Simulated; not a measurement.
A nudged elastic band was laid between two geometries of ClGeH3O + H5NSi (13 atoms, charge 0, multiplicity 1).

Level of theory: RKS BLYP-D4/def2-SVP.

```json
{"movable images": "7", "climbing image": "yes", "spring": "5.0 eV/Å²", "optimiser": "quadratic models (default)", "start path": "through a guess of the saddle point", "force threshold": "0.05 eV/Å", "iteration limit": "60", "end points": "relaxed"}
```

Image 0:

```xyz
13
Properties=species:S:1:pos:R:3
Ge -0.444 0.375 0.090
Cl -1.360 0.330 2.095
H 1.050 0.724 0.171
H -1.321 1.366 -0.730
O -0.580 -1.264 -0.671
H -1.498 -1.440 -0.958
N 1.182 -1.951 1.558
H 0.583 -2.254 0.780
Si 2.859 -2.439 1.604
H 3.139 -3.896 1.892
H 3.462 -2.131 0.264
H 3.547 -1.642 2.675
H 0.634 -1.909 2.422
```

Image 8:

```xyz
13
Properties=species:S:1:pos:R:3
Ge -0.056 -0.502 -0.064
Cl 0.641 0.771 3.377
H 0.837 0.746 -0.145
H -1.560 -0.283 0.249
O 0.200 -1.307 -1.663
H -0.368 -2.095 -1.777
N 0.597 -1.588 1.343
H -0.116 -2.230 1.714
Si 2.267 -2.211 1.377
H 2.444 -3.460 0.561
H 3.129 -1.124 0.820
H 2.635 -2.516 2.797
H 0.603 -0.334 2.603
```

Problem. Which bonds break or form, and what moves?

Solution. Bonds broken: Ge1–Cl2, N7–H13. Bonds formed: Ge1–N7, Cl2–H13. ClGeH3O + H5NSi becomes ClH + GeH7NOSi.

Problem. What energy profile does the band end with?

Solution. It converged. The highest image is number 5 of 0 to 8, 15.7 kcal/mol above the first end and 4.7 kcal/mol above the last; the last end lies 11.0 kcal/mol above the first. Beside the main top the profile has a ripple of under 15 meV (maxima at images 1, 5), which may be a very shallow well or noise. A vibrational analysis at the climbing image gives one clearly imaginary mode, 133i cm⁻¹: a first-order saddle point. The orbitals stay closed-shell, which can raise the energy where a bond breaks towards radicals; this wasn't checked here.

| image | path coordinate (Å) | energy (kcal/mol) | Ge1–Cl2 (Å) | N7–H13 (Å) | Ge1–N7 (Å) |
| --- | --- | --- | --- | --- | --- |
| 0 | 0.00 | 0.0 | 2.21 | 1.02 | 3.20 |
| 1 | 1.41 | 0.4 | 2.20 | 1.02 | 3.20 |
| 2 | 2.82 | 0.2 | 2.21 | 1.02 | 3.42 |
| 3 | 4.24 | 6.6 | 2.29 | 1.03 | 2.42 |
| 4 | 5.65 | 11.4 | 2.50 | 1.03 | 2.09 |
| 5 | 7.06 | 15.7 | 3.10 | 1.17 | 1.99 |
| 6 | 7.70 | 12.0 | 3.48 | 1.68 | 1.90 |
| 7 | 8.35 | 11.1 | 3.70 | 1.77 | 1.89 |
| 8 | 8.99 | 11.0 | 3.73 | 1.78 | 1.89 |

Problem. What is the geometry of the highest image?

Solution. 
```xyz
13
Properties=species:S:1:pos:R:3
Ge 0.028 -0.420 -0.015
Cl 0.665 0.743 2.789
H 1.228 0.455 -0.377
H -1.336 0.141 0.429
O -0.186 -1.496 -1.457
H -1.099 -1.830 -1.546
N 0.613 -1.675 1.408
H -0.006 -2.498 1.477
Si 2.393 -2.081 1.539
H 2.610 -3.362 0.795
H 3.161 -0.972 0.913
H 2.714 -2.257 2.985
H 0.466 -0.877 2.252
```

The run took 4.7 min on 4 threads of Arm Neoverse V2, on a shared host, peak memory 0.21 GiB.
